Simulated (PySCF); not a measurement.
# How methods differ on the ionisation energy of Po⁷⁰⁺

Po⁷⁰⁺ [Ne] 3s2 3p2 (3P) → Po⁷¹⁺ [Ne] 3s2 3p1 (2P), as a difference of total energies. Calculation: PySCF 2.14, in an uncontracted even-tempered set (16 s from 22 bohr⁻², ratio 2.5; 10 p from 29 bohr⁻², ratio 2.5; 4 d from 110 bohr⁻², ratio 2.7; 4 f from 160 bohr⁻², ratio 2.7); no relativity, point nucleus. Correlated levels: outer shells: 1s2 frozen; virtual orbitals above 40 to 60 times the deepest correlated orbital energy dropped. The calculations carry no spin-orbit coupling.

| method | ionisation energy (eV) |
| --- | --- |
| UHF | 8216.5 |
| LDA | 8218.0 |
| PBE | 8219.2 |
| PBE0 | 8218.9 |
| r2SCAN | 8219.1 |
| TPSSh | 8218.8 |
| BHandHLYP | 8219.1 |
| MP2 (outer shells) | 8216.2 |
| SCS-MP2 (outer shells) | 8215.9 |

Spin-orbit coupling is strong in these open shells (close to jj coupling). The scalar numbers leave it out and a first-order estimate fails, so it can dominate the gap to the real levels.

The gap to the reference is mostly relativistic.

For comparison: 9050 ± 60 eV (theoretical estimate listed by NIST; NIST Atomic Spectra Database, ionization energies).
